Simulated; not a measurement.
Results of a calculation; reference values are marked as such.
Md VII, 95 electrons, occupied as [Rn] 5f8 7d1 (not the ground configuration). Code: a radial shooting solver on a logarithmic mesh with Libxc functionals. Model: Dirac Kohn-Sham, LDA (Slater exchange, Perdew-Wang correlation), spin-unpolarised, spherical densities, finite nucleus; open shells are shared between the two j in proportion to 2j + 1; Fermi nuclear charge, rms radius 5.89 fm (estimated from 0.836 A^(1/3) + 0.57 fm).

Normalised radial functions P(r) = r R(r) (large component), r in bohr:

```
   r/bohr * 5f7/2 (the largest magnitude, 1.12, reaches the edge; | marks zero)
 0.001095                             *
 0.001507                             *
 0.002059                             *
 0.002836                             *
 0.003906                             *
 0.005336                             *
 0.007348                             *
  0.01004                             *
  0.01382                             *
  0.01904                             *
  0.02601                             *
  0.03582                             *
  0.04893                             |*
  0.06738                             |  *
   0.0928                             |     *
   0.1268                             |         *
   0.1746                             |             *
   0.2404                             |             *
   0.3285                             |    *
   0.4523                  *          |
    0.618     *                       |
    0.851  *                          |
    1.172         *                   |
    1.601                   *         |
    2.205                          *  |
    3.036                            *|
    4.148                             *
    5.713                             *
    7.804                             *
    10.75                             *
```

5f7/2: eigenvalue -100.49 eV, 1 radial node at r = 0.365 bohr, <r> = 0.933 bohr, 90 % of the charge inside 1.42 bohr.

The run behind this took 0.22 s (wall time) on one thread (processor not recorded).
